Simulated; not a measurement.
All-electron atom: Es2.3+ in [Rn] 5f10.7 (fractional occupations, a model configuration).

Calculated with a radial shooting solver on a logarithmic mesh with Libxc functionals: Dirac Kohn-Sham, PBEsol, spin-unpolarised, spherical densities, finite nucleus; open shells are shared between the two j in proportion to 2j + 1; Fermi nuclear charge, rms radius 5.85 fm (estimated from 0.836 A^(1/3) + 0.57 fm).

Energy parts (eV):
total: -924117.47
kinetic: 1180842.97
electron-nucleus: -2429648.07
Hartree: 339421.80
exchange-correlation: -14734.17

Orbitals (lengths in bohr, moments of r in powers of bohr):
orbital	occ.	eigenvalue (eV)	<1/r>
1s1/2	2	-138563.0	140.5
2s1/2	2	-26643.65	36.17
2p1/2	2	-25799.28	36.23
2p3/2	4	-20253.16	24.82
3s1/2	2	-6892.731	13.04
3p1/2	2	-6497.672	12.97
3p3/2	4	-5195.469	9.939
3d3/2	4	-4570.495	9.844
3d5/2	6	-4318.232	9.283
4s1/2	2	-1841.079	5.597
4p1/2	2	-1657.172	5.494
4p3/2	4	-1305.213	4.454
4d3/2	4	-1013.653	4.282
4d5/2	6	-950.8001	4.084
4f5/2	6	-566.4852	3.843
4f7/2	8	-549.1391	3.769
5s1/2	2	-435.0637	2.538
5p1/2	2	-359.3636	2.428
5p3/2	4	-268.8400	2.030
5d3/2	4	-157.7728	1.810
5d5/2	6	-144.3462	1.731
6s1/2	2	-76.3306	1.055
6p1/2	2	-53.8300	0.9372
6p3/2	4	-39.6992	0.7667
5f5/2	4.58571	-24.1233	1.207
5f7/2	6.11429	-22.2929	1.169

The highest occupied level is 5f7/2 at -22.293 eV. Summed over all electrons, <r^2> = 51.84 bohr^2, which gives a Langevin (diamagnetic) susceptibility term of -41.1 x 10^-6 cm^3/mol. The electron density at the nucleus is 1.119e+07 e/bohr^3.

Time and hardware: the run behind this needed 0.24 s of wall time on one thread (processor not recorded).
